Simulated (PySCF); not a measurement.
Changes within a family of molecules, several properties at once.

PySCF, PBE0/def2-SVPD, density fitting, gas phase; each molecule at its own PBE0-D3(BJ)/def2-SVP geometry, one conformer. Singlet excitations by full TDDFT with frozen cores and triplets by Tamm–Dancoff TDDFT. 

Reference: `[CH3][Ga]([CH3])[CH3]`, with HOMO energy -7.48 eV, LUMO energy -0.52 eV, lowest singlet excitation 5.44 eV, lowest triplet excitation 5.12 eV, mean polarisability 67.3 au and dipole moment 0.01 D.

Changes against it:

```tsv
molecule	change	Δ HOMO energy (eV)	Δ LUMO energy (eV)	Δ lowest singlet excitation (eV)	Δ lowest triplet excitation (eV)	Δ mean polarisability (au)	Δ dipole moment (D)
[F][Ga]([F])[F]	ligand (all three): Me to F	-4.49	-2.12	+2.06	+2.01	-43.7	0.00
[H][Ga]([H])[H]	ligand (all three): Me to H	-1.09	-1.31	-0.25	-0.45	-34.2	0.00
[Cl][Ga]([Cl])[Cl]	ligand (all three): Me to Cl	-2.10	-1.80	+0.41	+0.38	-0.2	+0.01
[OH][Ga]([OH])[OH]	ligand (all three): Me to OH	-1.66	-0.75	+0.90	+0.87	-29.0	+0.01
```

Rows whose labels were lost:

```csv
row,Δ HOMO energy (eV),Δ LUMO energy (eV),Δ lowest singlet excitation (eV),Δ lowest triplet excitation (eV),Δ mean polarisability (au),Δ dipole moment (D)
P,-1.58,-1.57,+0.17,+0.39,+20.3,+0.10
Q,-0.42,-0.38,+0.11,+0.14,+8.6,+0.02
R,-0.71,-1.76,-0.91,-0.97,+23.9,+0.02
```

Task: Which row belongs to which of `O=C=[N][Ga]([N]=C=O)[N]=C=O` (ligand (all three): Me to NCO), `C[O][Ga]([O]C)[O]C` (ligand (all three): Me to OMe) and `C#[C][Ga]([C]#C)[C]#C` (ligand (all three): Me to CCH)?

Result: P = `O=C=[N][Ga]([N]=C=O)[N]=C=O`, Q = `C[O][Ga]([O]C)[O]C` and R = `C#[C][Ga]([C]#C)[C]#C`. P and Q are told apart most clearly by the LUMO energy (-1.57 against -0.38 eV); P and R are told apart most clearly by the lowest triplet excitation (+0.39 against -0.97 eV); Q and R are told apart most clearly by the mean polarisability (+8.6 against +23.9 au); P lies nearest to the labelled row of `[Cl][Ga]([Cl])[Cl]`.

Task: Which row has the smallest HOMO–LUMO gap and which the largest, and does the HOMO or the LUMO shift more there?

Result: Smallest, counted from the reference: R, -1.05 eV (HOMO -0.71, LUMO -1.76), the larger shift being that of the LUMO. Largest: `[F][Ga]([F])[F]`, +2.37 eV (HOMO -4.49, LUMO -2.12), the larger shift being that of the HOMO.

Time and hardware: 8 timed runs behind this (TDDFT PBE0/def2-SVPD; inputs of 4 to 16 atoms) took 1.9 s to 2.1 min of wall time each (median 22 s), on one thread of various Arm Neoverse processors (where recorded). Some hosts were shared, so the times are rough.
